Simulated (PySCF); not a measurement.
Gas-phase reaction: Ga₂H₆ + 3 C₄H₆ (cyclic) + 2 F ⇌ 2 GaF + 3 C₄H₈ (isobutene)

Method: PySCF energies plus ideal-gas RRHO corrections (1 bar). † marks an energy on the PBE0/def2-TZVP geometry and frequencies; other levels use their own. MP2 freezes the core. 6-31G* has spherical d functions here. Open shells (unrestricted): F (multiplicity 2); the rest are closed-shell singlets. Spin-orbit splitting is ignored; it lowers the true energy and changes the entropy of F. B3LYP is the form with VWN-RPA correlation. Ga: all electrons, no relativistic terms. Ga₂H₆: computed as isolated molecules; such fragments, hydroxides, amides, oligomers or adducts are transient or little studied in the gas. MP2 isn't extrapolated to the basis-set limit.

| level | ΔH°(298 K), kJ |
|---|---|
| B3LYP/6-31G* | ___ |
| B3LYP/def2-TZVP† | ___ |
| BLYP/def2-TZVP† | -1413 |
| MP2/def2-TZVPP† | ___ |
| PBE/def2-SVP | ___ |
| PBE/def2-TZVP† | -1339 |
| PBE0/def2-QZVP† | -1282 |
| PBE0/def2-TZVP | -1275 |
| LDA/def2-TZVP† | -1402 |

**Question.** What belongs in the gaps?

**Answer.** 
- B3LYP/6-31G*, ΔH°(298 K), kJ: -1383
- B3LYP/def2-TZVP†, ΔH°(298 K), kJ: -1368
- MP2/def2-TZVPP†, ΔH°(298 K), kJ: -1318
- PBE/def2-SVP, ΔH°(298 K), kJ: -1322
